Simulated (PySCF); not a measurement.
# ¹⁵N chemical shifts

PySCF calculation with shielding tensors at PBE0/pcSseg-1 (GIAO) and geometry from GFN2-xTB; non-relativistic Hamiltonian, one computed conformer, isolated molecule, equivalent nuclei averaged.

Shieldings were converted by a linear fit to measured shifts: ¹⁵N: δ = -148.07 − 0.921σ (rms 6.3 ppm, 71 shifts vs CH3NO2, solution or neat liquid). Occasional misses reach two or three times the rms, and more in compound classes unlike the fitted ones.

**Question.** Give the ¹⁵N shifts of `C=C1CC/C1=C\C[SiH2]N`.

**Answer.** 
| compound | environment | δ (ppm) |
| --- | --- | --- |
| C=C1CC/C1=C\C[SiH2]N | nitrogen bonded to Si, 2 H | -390.9 |

**Question.** Order these by ¹⁵N shift, lowest first.
A. C/N=C\C/C(C)=C1/C[SiH2]1
B. C=C1CC/C1=C/C[SiH2]N
C. C#CC[C@H](CC=C)N[SiH3]
D. C=CN([SiH3])[C@H](C)C#CC

**Answer.** B (-390.4 ppm, nitrogen bonded to Si, 2 H), C (-363.9 ppm, nitrogen bonded to C, Si, H), D (-317.2 ppm, enamine nitrogen), A (-43.3 ppm, imine nitrogen).

Time and hardware: 5 timed runs behind this (PBE0/pcSseg-1 NMR shielding; inputs of 22 atoms) took 89 s to 2.5 min of wall time each (median 1.7 min), on one thread of various Arm Neoverse and Intel Xeon processors. The hosts were shared with other jobs.
